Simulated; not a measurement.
Polarisabilities and homonuclear dispersion coefficients (atomic units). Level of theory: non-relativistic Kohn-Sham, LB94 model potential, spin-polarised, spherical densities, point nucleus; open shells are filled with parallel spins first (spin-orbit coupling, left out, can overturn this in heavy ions) (a radial shooting solver on a logarithmic mesh with Libxc functionals). Response by self-consistent Sternheimer equations with the Hartree and adiabatic LDA kernel. For heavy and open-shell atoms this level of theory can miss by tens of per cent. "Uncoupled" leaves out the induced potential. Quadrupole and octupole values are given only where no p, d or f shell is open. The Sternheimer factor gamma scales a distant field gradient at the nucleus by 1 - gamma.

| species | configuration | alpha1 (bohr^3) | alpha1, uncoupled | alpha2 (bohr^5) | alpha3 (bohr^7) | C6 | C8 | Sternheimer gamma | recommended alpha1 |
|---|---|---|---|---|---|---|---|---|---|
| Pt | [Xe] 4f14 5d9 6s1 | 42.87 | 73.32 | - | - | 368.7 | - | - | 48 +/- 4 |
| Au+ | [Xe] 4f14 5d10 | 11.27 | 18.57 | 69.31 | 451.5 | 82.01 | 1865 | -50.1 | - |
| Hg2+ | [Xe] 4f14 5d10 | 6.956 | 11.14 | 29.24 | 150.2 | 44.74 | 768.3 | -46.8 | - |
| Tl3+ | [Xe] 4f14 5d10 | 4.780 | 7.520 | 15.22 | 64.51 | 27.52 | 382.8 | -43.1 | - |
| Pb4+ | [Xe] 4f14 5d10 | 3.514 | 5.463 | 8.990 | 32.37 | 18.27 | 214.6 | -39.6 | - |
| Bi5+ | [Xe] 4f14 5d10 | 2.706 | 4.170 | 5.773 | 18.04 | 12.81 | 130.4 | -36.6 | - |
| Po6+ | [Xe] 4f14 5d10 | 2.154 | 3.300 | 3.934 | 10.83 | - | - | -33.9 | - |
| At7+ | [Xe] 4f14 5d10 | 1.759 | 2.682 | 2.803 | 6.889 | 7.025 | 56.54 | -31.5 | - |
| Rn8+ | [Xe] 4f14 5d10 | 1.465 | 2.226 | 2.067 | 4.579 | 5.415 | 39.42 | -29.4 | - |

Recommended values: Schwerdtfeger and Nagle, table of static dipole polarisabilities (2023 update), measured or computed.

Beside tabulated values, note that relativity, absent from the non-relativistic runs, is large for the heavy elements.

Time and hardware: 9 timed runs behind this needed 2.4 to 7.1 s of wall time each (median 2.4 s), on one thread (processor not recorded).
